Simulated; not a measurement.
Problem. The mean radii <r> (bohr) of the occupied orbitals of an atom or ion are listed with their occupations. Method: scalar-relativistic Kohn-Sham, PBE, spin-polarised, spherical densities, finite nucleus; Fermi nuclear charge, rms radius of each element as measured or else 0.836 A^(1/3) + 0.57 fm; computed with a radial shooting solver on a logarithmic mesh with Libxc functionals.

orbital  occ.       <r>
1s up       1  0.009982
1s down     1  0.009982
2s up       1   0.04190
2s down     1   0.04190
2p up       3   0.04205
2p down     3   0.04205
3s up       1    0.1093
3s down     1    0.1093
3p up       3    0.1187
3p down     3    0.1187
3d up       5    0.1095
3d down     5    0.1095
4s up       1    0.2332
4s down     1    0.2332
4p up       3    0.2611
4p down     3    0.2611
4d up       5    0.2697
4d down     5    0.2697
4f up       7    0.2563
4f down     7    0.2563
5s up       1    0.4612
5s down     1    0.4610
5p up       3    0.5323
5p down     3    0.5322
5d up       5    0.6006
5d down     5    0.6006
6s up       1    0.9422
6s down     1    0.9432
5f up       7    0.7202
5f down     6    0.7210
6p up       3     1.179
6p down     3     1.181
7s up       1     2.496
7s down     1     2.501
6d up       5     1.759
6d down     5     1.766

Name the element and its charge. Open shells, if any, are filled with parallel spins first.

Solution. Z = 111, roentgenium, charge 0: Rg in [Rn] 5f13 6d10 7s2. The 1s radius gives Z: for a bare nucleus <r> = (2 gamma + 1)/(2Z) with gamma = sqrt(1 - (Z/c)^2), 0.009788 bohr for Z = 111, and screening makes it slightly larger (0.009982 here). The occupations add up to 111, and the charge is Z minus that.

Run time: the run behind this took 0.36 s of wall time on one thread (processor not recorded).
